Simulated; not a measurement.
A barrier at the coupled-cluster level

Start structure (CH₁₆O₂Si₄, singlet), relaxed at PBE0-D4/def2-TZVP:

```csv
atom,x (Å),y (Å),z (Å)
Si1,-0.5740,-0.5546,-0.4277
Si2,-0.5714,-0.0717,1.8655
Si3,1.1971,-2.0134,-0.9024
Si4,-2.5883,-1.6771,-0.8276
C5,-0.4956,1.0193,-1.4659
H6,2.1498,1.5411,0.5734
O7,2.4062,0.7557,0.0611
H8,1.0987,3.7145,0.9040
O9,1.3387,2.9631,1.4520
H10,0.7591,-0.2297,2.5109
H11,-1.5493,-0.9094,2.6136
H12,-0.9936,1.3518,2.0852
H13,0.6710,-3.3545,-1.2912
H14,2.0745,-2.2154,0.2821
H15,2.0089,-1.4975,-2.0359
H16,-2.7215,-2.0503,-2.2645
H17,-3.7634,-0.8329,-0.4664
H18,-2.6495,-2.9231,-0.0147
H19,0.4786,1.4940,-1.3441
H20,-0.6292,0.7776,-2.5227
H21,-1.2827,1.7183,-1.1743
H22,3.1221,0.3487,0.5527
H23,0.5140,2.6459,1.8369
```

The step: CH₁₂Si₄ ([CH3][Si]([SiH3])([SiH3])[SiH3]) + H₂O + H₂O → CH₁₀Si₃ ([CH3][SiH]([SiH3])[SiH3]) + SiH₄O ([OH][SiH3]) + H₂O; bonds formed: Si1–H8, Si2–O9; bonds broken: Si1–Si2, H8–O9. Computed with an electronic-structure code (basis: def2-TZVPP and def2-QZVPP); correlated methods freeze the cores. Extrapolation: Hartree–Fock as exp(−7.88 √X), correlation as X^−2.97. Energies below are by CCSD(T) at an estimated basis limit (MP2 extrapolated from triple and quadruple zeta, plus CCSD(T) − MP2 in triple zeta).

(1) What are the electronic barrier and the energy of the step, from the start structure to the end structure? (To be estimated.)

No T1 diagnostic of these runs exceeds 0.014.

## Answers

(1) By the calculation: Barrier 2.105 eV; step energy -0.712 eV (downhill); reverse barrier, their difference, 2.817 eV. Barrier and step energy count from the start structure, the reverse barrier from the end structure.

The saddle point: One imaginary mode of 1335i cm⁻¹.
```tsv
pair	start (Å)	saddle (Å)	end (Å)
Si1–H8	4.77	1.81	1.50
Si2–O9	3.61	1.95	1.65
Si1–Si2	2.34	2.59	5.01
H8–O9	0.96	1.28	2.76
```

Zero-point energy (harmonic, PBE0-D4): ZPE is 4.377 eV at the start and 4.272 eV at the saddle, so the barrier goes from 2.105 to 2.000 eV.

Labels in which every atom is bracketed show which atoms are joined, not bond orders.

For scale, one of the runs: CCSD(T)/def2-TZVPP, 485 basis functions, launched by `dft run in.yaml --threads 4 --pin off --events-out ev --progress --plain --max-ram 66560MiB --backend cuda --devices 0, --max-vram 37GiB`. Time: 7.5 min of wall clock on 4 CPU threads of an AMD EPYC 7R13 and a share of one NVIDIA H100; the host was shared. Peak host memory: 2.2 GiB.
